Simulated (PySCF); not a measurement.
## Gd(Cp)(COT) at several levels of theory

Computed with PySCF 2.14.0 (density fitting, no spin-orbit coupling) at the geometry relaxed with PBE:

```xyz
27
Gd(Cp)(COT) (singlet in the valence; each metal's 4f electrons, 7 of them, lie in its core potential, out of spins and levels)
Gd    0.0006    0.0000    0.0397
C     1.2145    0.0000    2.4645
C     0.3751    1.1551    2.4638
C    -0.9828    0.7139    2.4628
C    -0.9828   -0.7139    2.4628
C     0.3751   -1.1551    2.4638
H     2.3128    0.0000    2.4920
H     0.7144    2.1998    2.4911
H    -1.8714    1.3595    2.4887
H    -1.8714   -1.3595    2.4887
H     0.7144   -2.1998    2.4911
C     1.8637    0.0000   -1.7765
C     1.3179   -1.3179   -1.7764
C     0.0001   -1.8636   -1.7759
C    -1.3178   -1.3179   -1.7752
C    -1.8635    0.0000   -1.7753
C    -1.3178    1.3179   -1.7752
C     0.0001    1.8636   -1.7759
C     1.3179    1.3179   -1.7764
H     2.9625    0.0000   -1.6987
H     2.0949   -2.0948   -1.6982
H     0.0001   -2.9624   -1.6973
H    -2.0947   -2.0948   -1.6964
H    -2.9623    0.0000   -1.6961
H    -2.0947    2.0948   -1.6964
H     0.0001    2.9624   -1.6973
H     2.0949    2.0948   -1.6982
```

```tsv
level	basis	state	HOMO (eV)	gap (eV)	charge on Gd1 (e)	population of f-type functions on Gd1 (polarisation alone where 4f lies in the core)	dipole about the centre of mass (D)	largest force component (eV/Å)
PBE	Gd lcecp-1-SVP with ECP53, C def2-SVP, H def2-SVP	singlet	-4.89	3.43	0.47	0.05	1.08	0.01
r2SCAN	the same	singlet	-5.03	3.76	0.70	0.05	1.26	0.23
HF	the same	singlet	-7.11	9.12	1.17	0.05	1.62	0.72
wB97X	the same	singlet	-7.61	8.81	0.66	0.06	1.36	0.35
```

In the lcecp rows the 4f levels are missing from HOMO and gap, and the state counts the valence alone.

Charges are Mulliken's, which hang on the basis. The relaxation used the grid (50, 194), these runs (75, 302) or, all-electron (x2c bases, spin-free X2C Hamiltonian), (99, 590).

Q: What does TPSSh with Gd lcecp-1-SVP with ECP53, C def2-SVP, H def2-SVP give here?

A: state singlet, HOMO (eV) -5.18, gap (eV) 4.19, charge on Gd1 (e) 0.67, population of f-type functions on Gd1 (polarisation alone where 4f lies in the core) 0.05, dipole about the centre of mass (D) 1.21, largest force component (eV/Å) 0.28. Time: 49 s on 8 threads of Arm Neoverse V1, on a shared host, from an already converged density.

In the first row's basis the gap widens with exact exchange: 3.4 to 3.8 eV for PBE, r2SCAN (none); 4.2 eV for TPSSh (a fixed share); 8.8 to 9.1 eV for wB97X, Hartree–Fock (rising or full at long range).

An lcecp potential fixes the number of 4f electrons, so in runs with it no electron can move into or out of that shell.
